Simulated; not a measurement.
C2H7ClGe, SMILES [CH2]([GeH2][Cl])C.

Geometry optimised at PBE0-D3(BJ)/def2-SVP. Other conformers were not sampled.

Two levels are set side by side: PBE/def2-SVPD and PBE0/def2-SVPD. Energy differences of separate SCF runs at the same geometry; the states with an electron removed or added have multiplicity 2 and 2. Differences are taken from unrounded values.

| quantity | PBE0 | PBE | PBE minus PBE0 |
|---|---|---|---|
| vertical ionisation energy (eV) | 10.32 | 9.93 | -0.39 |
| vertical singlet–triplet gap (eV) | 6.42 | 5.95 | -0.47 |
